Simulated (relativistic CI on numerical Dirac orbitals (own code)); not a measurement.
# Calculated levels, Fm²⁺

These numbers are calculated, not measured: Dirac-Coulomb-Breit CI, separate exchange-only KLI orbitals for each configuration, QED by a radiative potential, valence Slater integrals scaled by 0.85, P86 correlation energy added to each configuration (own radial code, finite nucleus).

CI space (outside the closed core [Xe] 4f14 5d10 6s2): 5f12 6p6, 5f11 6p6 7s, 5f11 6p6 6d, 5f11 6p6 7p, 5f10 6p6 7s2, 5f11 6p6 8s, 5f11 6p6 6f, 5f11 6p6 7d, 5f11 6p6 8p, 5f11 6p6 8d, 5f14 6p4, 5f13 6p5, 5f12 6p5 7s. Levels of other configurations are missing.

The lowest level is 5f12 6p6 3H_6, with 97 % of that term; Hund's rules for 5f12 6p6 give 3H with J = 6, in agreement.

```tsv
No.	Configuration	Term	J	E (cm⁻¹)	%	Landé g
1	5f12 6p6	3H	6	0.0	97	1.162
2	5f12 6p6	3F	4	3090.4	59	1.138
3	5f12 6p6	1D	2	12546.7	47	0.930
4	5f12 6p6	3H	5	12972.7	99	1.032
5	5f12 6p6	3F	4	16255.3	35	1.017
6	5f11(4I°) 7s	5I°	8	16724.6	89	1.236
7	5f12 6p6	3F	3	17265.1	99	1.083
8	5f11(4I°) 7s	3I°	7	18260.2	65	1.135
9	5f11(4I°) 6d	5G°	6	22556.1	67	1.282
10	5f11(4I°) 6d	5H°	7	24102.6	70	1.244
11	5f11(4I°) 6d	3L°	9	25642.3	45	1.125
12	5f11(2G°) 7s	3G°	5	26024.7	40	1.239
13	5f12 6p6	3P	2	26777.2	53	1.124
14	5f11(4F°) 7s	3F°	4	26817.8	25	1.044
15	5f11(4I°) 6d	5I°	8	26901.2	45	1.180
16	5f11(4I°) 6d	5L°	10	27653.2	89	1.188
17	5f11(2H°) 7s	3H°	6	27837.1	48	1.177
18	5f11(2H°) 7s	1H°	5	28228.2	24	1.046
19	5f12 6p6	3P	0	28469.8	79	
20	5f12 6p6	3H	4	28784.6	60	0.892
21	5f11(4I°) 6d	5K°	9	29658.4	70	1.185
22	5f11(4I°) 7s	5I°	7	29867.2	72	1.164
23	5f11(2P°) 7s	3P°	2	30395.9	35	1.496
24	5f11(4I°) 6d	5G°	5	30526.6	38	1.160
25	5f11(4I°) 7s	3I°	6	30578.0	54	1.046
26	5f11(2D°) 7s	3D°	1	30990.4	31	1.026
27	5f12 6p6	1I	6	31154.4	97	1.003
28	5f11(4I°) 6d	3K°	8	31231.4	44	1.161
29	5f11(2G°) 6d	3F°	4	31284.2	27	1.215
30	5f11(4I°) 6d	5H°	6	31656.6	28	1.183
31	5f11(4I°) 6d	3I°	7	32331.7	39	1.147
32	5f11(2G°) 6d	3G°	5	33569.5	25	1.162
33	5f12 6p6	3P	1	33654.2	99	1.500
34	5f11(2G°) 6d	3F°	3	33788.3	28	1.156
35	5f11(2G°) 6d	3H°	6	34988.8	23	1.103
36	5f11(2H°) 6d	3G°	5	35375.4	29	1.111
37	5f11(2D°) 6d	3F°	2	36252.6	35	0.946
38	5f11(2G°) 6d	3G°	4	36329.0	25	1.121
39	5f11 6p6 6d	3I°	7	36908.4	22	1.061
40	5f11(4I°) 6d	3G°	5	37004.9	29	1.128
41	5f11(2G°) 6d	3H°	6	37156.1	27	1.120
42	5f11(4I°) 7s	5I°	4	37496.7	34	0.908
43	5f11(4F°) 7s	5F°	5	37917.0	26	1.116
44	5f11(2D°) 7s	3D°	3	37970.7	37	1.281
45	5f11(4I°) 6d	5L°	8	38024.5	57	1.051
```

Energies count from the lowest computed level; ° marks odd parity. Percentages are summed over parent terms; the parents shown are those of the largest component, closed shells are left out there.

The mean weight of the leading LS term, summed over parents, in these 45 levels is 50 %, and that of the leading jj configuration (from the same eigenvectors) 80 %, so jj coupling describes them better and the LS labels are nominal.

Correlation outside the listed configurations is missing or only estimated: errors of thousands of cm⁻¹ between configurations and terms are usual at this charge. Rates and lifetimes follow the computed energies and can be off by large factors. The fine structure of a lone outer electron comes out too small, for d and f at times inverted, and misplaced configurations move strength between like terms.

LS names give the leading component of a level, which can be under half, so a name can repeat, a term be missing and a line seem to break the LS rules.

The calculation behind this needed 3.2 s of wall time on one thread (processor not recorded).
